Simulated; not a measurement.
Input (PBE0/def2-SVP):

Input:
```yaml
crystal:
  periodic: [false, false, false]
  atoms:
    - {symbol: C, position_ang: [-0.63163360, 0.23047242, 0.02745480]}
    - {symbol: N, position_ang: [0.56164908, -0.20493625, -0.02441283]}
    - {symbol: H, position_ang: [-1.46106849, -0.46734349, -0.01134229]}
    - {symbol: H, position_ang: [-0.81208885, 1.29678017, 0.11014810]}
    - {symbol: H, position_ang: [1.36386217, 0.42161568, 0.00949276]}
    - {symbol: H, position_ang: [0.76755320, -1.19933311, -0.10213757]}
basis:
  gaussian:
    orbitals: def2-SVP
hamiltonian:
  xc: {name: PBE0}
total_charge: 1
```

Output:

```
WARN dft: RAYON_NUM_THREADS=1 ignored (pool sized by the plan → 1); use --threads N
Functional definition: PBE0
integrals: 0.01 GiB planned
562 factors; their error is unknown
mean field: 0.09 GiB planned
mean field evaluation 1: about -2571.7230 eV, gradient 6.1e1 eV
mean field evaluation 2: about -2568.1658 eV, gradient 7.1e1 eV
mean field evaluation 4: about -2579.3548 eV, gradient 2.1e0 eV
mean field evaluation 8: about -2579.3679 eV, gradient 2.0e-2 eV
mean field evaluation 16: about -2579.3545 eV, gradient 1.6e-5 eV
mean field -2579.35450460 eV, -94.7895296947 hartree, gradient 1.6e-5 eV, S^2 0.000000; 0 other end points of the search recorded, 0 dependent functions left out
reference -2579.35452100 eV, -94.7895302973 hartree; 8, 8 occupied and 40, 40 virtual orbitals, 562 factors
Total energy: -2579.35452100 eV, -94.7895302973 hartree
```
